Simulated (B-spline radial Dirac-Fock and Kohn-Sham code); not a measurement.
**Compton profile of Hs⁸³⁺**

System: the Hs⁸³⁺ ion, configuration 1s2 2s2 2p6 3s2 3p6 3d7 (predicted ground configuration).

Calculated with a radial B-spline solver, using the impulse approximation on Dirac-Fock densities. pz is in atomic units of momentum; subshell profiles are per electron, for a selection of subshells; open shells are spread over both j values by their weights.

```
 pz  J total   J 2s1/2  J 2p1/2   J 3p1/2   J 3d5/2
  0   0.5098    0.0205  0.00954    0.0252    0.0195
1.2   0.5086    0.0204  0.00954    0.0252    0.0195
1.7   0.5073    0.0203  0.00954    0.0252    0.0195
2.4   0.5047    0.0202  0.00954    0.0252    0.0195
3.4   0.4994    0.0200  0.00954    0.0251    0.0195
4.9   0.4880    0.0196  0.00953    0.0249    0.0195
  7   0.4649    0.0187  0.00952    0.0242    0.0195
9.9   0.4205    0.0172  0.00949    0.0222    0.0191
 14   0.3430    0.0145  0.00936    0.0171    0.0176
 20   0.2343    0.0103  0.00894   0.00878    0.0131
 29   0.1301   0.00512  0.00773   0.00217   0.00598
 41  0.06533   0.00165  0.00559  0.000930   0.00157
 58  0.02859  0.000522  0.00303  0.000803  0.000230
 83  0.01147  0.000457  0.00114  0.000365  1.95e-05
```

J(0) = 0.5098. The 3p3/2 subshell gives the largest part, 23 %.

Mean momentum ⟨p⟩ by subshell (a.u.): 1s1/2 159, 2s1/2 56.4, 2p1/2 71.9, 2p3/2 50.4, 3s1/2 27.7, 3p1/2 32.7, 3p3/2 26.5, 3d3/2 31.5, 3d5/2 30.0.
